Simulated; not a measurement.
The mean radii <r> (bohr) of the occupied orbitals of an atom or ion are listed with their occupations. Calculated with a radial shooting solver on a logarithmic mesh with Libxc functionals: Dirac Kohn-Sham, PBE, spin-unpolarised, spherical densities, point nucleus.

orbital     occ.       <r>
1s1/2          2  0.009360
2s1/2          2   0.03848
2p1/2          2   0.02983
2p3/2          4   0.04370
3s1/2          2    0.1026
3p1/2          2   0.09506
3p3/2          4    0.1198
3d3/2          4    0.1020
3d5/2          6    0.1086
4s1/2          2    0.2206
4p1/2          2    0.2167
4p3/2          4    0.2616
4d3/2          4    0.2528
4d5/2          6    0.2644
4f5/2          6    0.2435
4f7/2          8    0.2489
5s1/2          2    0.4355
5p1/2          2    0.4431
5p3/2          4    0.5304
5d3/2          4    0.5585
5d5/2          6    0.5838
6s1/2          2    0.8808
6p1/2          2    0.9385
5f5/2          6    0.6670
5f7/2          8    0.6827
6p3/2          4     1.165
6d3/2          4     1.467
6d5/2          6     1.571
7p1/2    1.33333     2.554
7p3/2    2.66667     3.568

Name the element and its charge. Open shells, if any, are shared by 2j + 1.

Answer. Z = 114, flerovium, charge 0: Fl in [Rn] 5f14 6d10 7p4. The 1s radius gives Z: for a bare nucleus <r> = (2 gamma + 1)/(2Z) with gamma = sqrt(1 - (Z/c)^2), 0.009254 bohr for Z = 114, and screening makes it slightly larger (0.009360 here). The occupations add up to 114, and the charge is Z minus that.

Cost: the calculation behind this took 0.24 s on one thread (processor not recorded).
